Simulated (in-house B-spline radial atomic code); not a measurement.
Ionisation energies with and without relativity, with size and susceptibility from the Dirac run. Dirac energy differences include first-order Breit, QED and recoil terms. NIST's values go from ground level to ground level; the uncertainty of those that are theory runs from under 0.1 % in few-electron ions to several per cent in heavy many-electron ones. Computed with a radial B-spline atomic code at the basis-set limit: non-relativistic Hartree-Fock and Dirac-Hartree-Fock, averages of the configuration (point nuclei without relativity, finite nuclei with it).

For ions that NIST doesn't list, the configuration is carried over from the isoelectronic series.

```
ion           configuration     configuration after  ionisation non-relativistic (eV)  ionisation Dirac Breit and QED (eV)  tabulated value (eV)  tabulated kind  radius at density 0.001 (bohr)  diamagnetic susceptibility (10⁻⁶ cm³/mol)
 B+                [He] 2s2                [He] 2s1                             23.44                                23.45              25.15483        measured                           3.351                                     -6.282
 K+            [Ne] 3s2 3p6            [Ne] 3s2 3p5                             30.64                                30.62                31.625        measured                           3.296                                    -15.427
Ni+                [Ar] 3d9                [Ar] 3d8                             16.78                                16.61              18.16884        measured                           3.226                                    -15.169
Zn+           [Ar] 3d10 4s1               [Ar] 3d10                             16.56                                16.83              17.96439        measured                           3.671                                    -17.718
Sr+                [Kr] 5s1       [Ar] 3d10 4s2 4p6                             10.29                                10.44              11.03028        measured                           4.523                                     -35.65
Sn+       [Kr] 4d10 5s2 5p1           [Kr] 4d10 5s2                             13.63                                13.64              14.63307        measured                           4.279                                    -36.374
Sm+            [Xe] 4f6 6s1                [Xe] 4f6                              9.77                                10.25                11.078  semi-empirical                           4.584                                    -47.434
Er+           [Xe] 4f12 6s1               [Xe] 4f12                             10.34                                11.02                11.916  semi-empirical                            4.44                                    -42.318
Fr+  [Xe] 4f14 5d10 6s2 6p6  [Xe] 4f14 5d10 6s2 6p5                             21.03                                21.50                  22.4  semi-empirical                           4.217                                     -51.99
Fm+           [Rn] 5f12 7s1               [Rn] 5f12                              9.68                                11.53                  12.4  semi-empirical                            4.42                                    -53.799
Mt+       [Rn] 5f14 6d6 7s2       [Rn] 5f14 6d5 7s2                                 -                                19.05                     -               -                           4.265                                    -56.748
Mc+  [Rn] 5f14 6d10 7s2 7p2  [Rn] 5f14 6d10 7s2 7p1                             13.55                                14.54                     -               -                           4.465                                     -62.36
```

Timing: 47 timed runs behind this took 0.02 to 3.2 s of wall time each (median 0.35 s), on one thread (processor not recorded).
